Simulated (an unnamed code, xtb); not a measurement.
One start relaxed at several levels (xtb for GFN2-xTB, else the unnamed code in def2-SVP; the unnamed code runs restricted): Si(Me)3(Vi) (intended: SMILES C=C[Si](C)(C)C), every atom displaced at random, sigma 0.10 A.

```xyz
18

C      1.1691     2.3985    -0.9177
C     -0.1907     1.4104    -0.5901
Si     0.1029    -0.0291    -0.0157
C     -1.9952    -0.5274     0.3727
C      0.7164    -0.5037     1.7599
C      0.4787    -1.3257    -1.2167
H      1.0603     3.0160    -1.4428
H      1.9656     1.7335    -0.7929
H     -1.1184     2.1753    -0.6528
H     -1.9559    -1.6617     0.9170
H     -2.5889    -0.5848    -0.4084
H     -2.3370     0.0804     1.0823
H      0.3391     0.3029     2.4885
H      0.6527    -1.2964     2.2273
H      1.9048    -0.2097     1.5348
H     -0.0019    -1.3094    -2.1740
H      1.4324    -1.2673    -1.3163
H      0.3662    -2.4016    -0.8549
```
Charge 0, spin multiplicity 1.

PBE started from a stationary point reached with GFN2-xTB; PBE0 started from a stationary point reached with GFN2-xTB. Saddle points are followed down their imaginary modes. Bonds are judged by distance (1.2 times the sum of covalent radii, 1.32 for bridging hydrogen, 1.5 where pieces are held stiffly; atoms across a flat four-ring of two O, N, S or halogen bridges, and doubly bridged s-block atoms, are not joined).

```json
[
 {"level": "GFN2-xTB", "first stationary point": "probably a shallow saddle point (27i cm⁻¹; another run reaches a lower structure with the same bonds)", "lowering from it (kcal/mol)": "0.3", "final structure": "same bonds", "point group": "Cs", "C–C bonds (Å)": "1.324", "C–Si bonds (Å)": "1.895 to 1.910", "C–H bonds (Å)": "1.078 to 1.086", "lowest mode (cm⁻¹)": "41", "rough cost (core-s, shared machine)": "-"},
 {"level": "PBE", "first stationary point": "minimum", "lowering from it (kcal/mol)": "0.0", "final structure": "same bonds", "point group": "Cs", "C–C bonds (Å)": "1.349", "C–Si bonds (Å)": "1.890 to 1.898", "C–H bonds (Å)": "1.105 to 1.110", "lowest mode (cm⁻¹)": "71", "rough cost (core-s, shared machine)": "500 (from a pre-relaxed start)"},
 {"level": "PBE0", "first stationary point": "minimum", "lowering from it (kcal/mol)": "0.0", "final structure": "same bonds", "point group": "Cs", "C–C bonds (Å)": "1.338", "C–Si bonds (Å)": "1.881 to 1.886", "C–H bonds (Å)": "1.096 to 1.102", "lowest mode (cm⁻¹)": "74", "rough cost (core-s, shared machine)": "1000 (from a pre-relaxed start)"}
]
```

GFN2-xTB: Another start of this set ends 6.60 kcal/mol lower at this level (CC(C)(C)C=[SiH2]; Cs).
